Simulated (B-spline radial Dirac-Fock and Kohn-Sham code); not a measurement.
**The free radon atom: differential elastic cross section for electrons at 45.5 keV**

Model: relativistic (Dirac) partial waves in the static field of the Dirac-Fock atom with Furness-McCarthy exchange, without polarisation or absorption potentials. Program: a radial finite-basis atomic code.

The run's input, task.json:

```json
{"items": [{
  "Z": 86,
  "q": 0,
  "cfg": [[1, 0, 2], [2, 0, 2], [2, 1, 6], [3, 0, 2], [3, 1, 6], [3, 2, 10], [4, 0, 2], [4, 1, 6], [4, 2, 10], [4, 3, 14], [5, 0, 2], [5, 1, 6], [5, 2, 10], [6, 0, 2], [6, 1, 6]],
  "A": 222,
  "rrms": 5.6915,
  "do": "elastic",
  "energies": [[45500.0, 0]],
  "theta": [5, 10, 15, 20, 25, 30, 35, 40, 45, 50, 55, 60, 65, 70, 75, 80, 85, 90, 95, 100, 105, 110, 115, 120, 125, 130, 135, 140, 145, 150, 155, 160, 165, 170, 175]
}]}
```

Command: `python xray2_run.py task.json out`

```tsv
θ (°)	dσ/dΩ (a₀²/sr)	Sherman function
5	6.68	0.000
10	0.800	0.000
15	0.227	-0.002
20	0.0905	-0.001
25	0.0425	0.005
30	0.0228	0.017
35	0.0136	0.033
40	0.00873	0.052
45	0.00595	0.067
50	0.00427	0.075
55	0.00320	0.071
60	0.00249	0.054
65	0.00200	0.024
70	0.00165	-0.018
75	0.00140	-0.069
80	0.00121	-0.125
85	0.00106	-0.182
90	0.000953	-0.237
95	0.000867	-0.288
100	0.000799	-0.331
105	0.000746	-0.364
110	0.000704	-0.388
115	0.000671	-0.401
120	0.000644	-0.404
125	0.000623	-0.398
130	0.000607	-0.383
135	0.000593	-0.361
140	0.000583	-0.334
145	0.000575	-0.301
150	0.000569	-0.264
155	0.000564	-0.224
160	0.000560	-0.182
165	0.000558	-0.138
170	0.000556	-0.093
175	0.000555	-0.046
```

The total elastic cross section is 1.49 a₀², the first transport cross section 0.0197 a₀² and the second, weighted with (3/2) sin²θ, 0.0392 a₀². The mean deflection is ⟨1 − cos θ⟩ = 0.0132, and 0.29 % of the collisions scatter beyond 90°.

Values without a named source are computed, but for edge energies of neutral atoms, which are taken from tables.
